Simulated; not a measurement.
The numbers below are computed, except where a source is named.
W III, 72 electrons, occupied as [Kr] 4d10 4f14 5p6 5d6 (not the ground configuration).

Level of theory: Dirac Kohn-Sham, PBE, spin-unpolarised, spherical densities, point nucleus; open shells fill j = l - 1/2 first (a radial shooting solver on a logarithmic mesh with Libxc functionals).

Energy parts (hartree):
part                       energy
total                 -16159.3885
kinetic                18208.6131
electron-nucleus      -40307.0603
Hartree                 6263.2922
exchange-correlation    -324.2335

Orbitals (lengths in bohr, moments of r in powers of bohr; r(max) is where P^2 peaks):
1s1/2: occ. 2; eigenvalue (hartree) -2551.370; <r> 0.01834; r(max) 0.01145; <r^4> 5.815e-07; small-component weight 7.79e-02
2s1/2: occ. 2; eigenvalue (hartree) -440.7926; <r> 0.07693; r(max) 0.06586; <r^4> 0.00008702; small-component weight 1.77e-02
2p1/2: occ. 2; eigenvalue (hartree) -421.5164; <r> 0.06365; r(max) 0.04896; <r^4> 0.00005244; small-component weight 1.77e-02
2p3/2: occ. 4; eigenvalue (hartree) -371.7939; <r> 0.07161; r(max) 0.05580; <r^4> 0.00007641; small-component weight 1.60e-02
3s1/2: occ. 2; eigenvalue (hartree) -102.1925; <r> 0.2005; r(max) 0.1855; <r^4> 0.003216; small-component weight 5.81e-03
3p1/2: occ. 2; eigenvalue (hartree) -93.61697; <r> 0.1905; r(max) 0.1737; <r^4> 0.002840; small-component weight 5.75e-03
3p3/2: occ. 4; eigenvalue (hartree) -82.86488; <r> 0.2053; r(max) 0.1877; <r^4> 0.003753; small-component weight 5.26e-03
3d3/2: occ. 4; eigenvalue (hartree) -68.44570; <r> 0.1797; r(max) 0.1471; <r^4> 0.002549; small-component weight 5.14e-03
3d5/2: occ. 6; eigenvalue (hartree) -66.10775; <r> 0.1842; r(max) 0.1509; <r^4> 0.002775; small-component weight 5.01e-03
4s1/2: occ. 2; eigenvalue (hartree) -21.79529; <r> 0.4494; r(max) 0.4211; <r^4> 0.07565; small-component weight 1.91e-03
4p1/2: occ. 2; eigenvalue (hartree) -18.23981; <r> 0.4546; r(max) 0.4209; <r^4> 0.08269; small-component weight 1.82e-03
4p3/2: occ. 4; eigenvalue (hartree) -15.74926; <r> 0.4877; r(max) 0.4505; <r^4> 0.1092; small-component weight 1.63e-03
4d3/2: occ. 4; eigenvalue (hartree) -9.91317; <r> 0.5044; r(max) 0.4472; <r^4> 0.1401; small-component weight 1.44e-03
4d5/2: occ. 6; eigenvalue (hartree) -9.45391; <r> 0.5157; r(max) 0.4566; <r^4> 0.1530; small-component weight 1.39e-03
4f5/2: occ. 6; eigenvalue (hartree) -2.14251; <r> 0.5952; r(max) 0.4261; <r^4> 0.4448; small-component weight 9.92e-04
4f7/2: occ. 8; eigenvalue (hartree) -2.05923; <r> 0.6041; r(max) 0.4310; <r^4> 0.4755; small-component weight 9.71e-04
5p1/2: occ. 2; eigenvalue (hartree) -2.62508; <r> 1.155; r(max) 1.024; <r^4> 3.451; small-component weight 3.67e-04
5p3/2: occ. 4; eigenvalue (hartree) -2.24403; <r> 1.252; r(max) 1.105; <r^4> 4.782; small-component weight 3.16e-04
5d3/2: occ. 4; eigenvalue (hartree) -0.84589; <r> 1.732; r(max) 1.391; <r^4> 21.55; small-component weight 1.66e-04
5d5/2: occ. 2; eigenvalue (hartree) -0.80949; <r> 1.784; r(max) 1.429; <r^4> 24.30; small-component weight 1.56e-04

The highest occupied level is 5d5/2 at -22.027 eV. Summed over all electrons, <r^2> = 43.71 bohr^2, which gives a Langevin (diamagnetic) susceptibility term of -34.6 x 10^-6 cm^3/mol.

Run time: the calculation behind this took 0.19 s on one thread (processor not recorded).
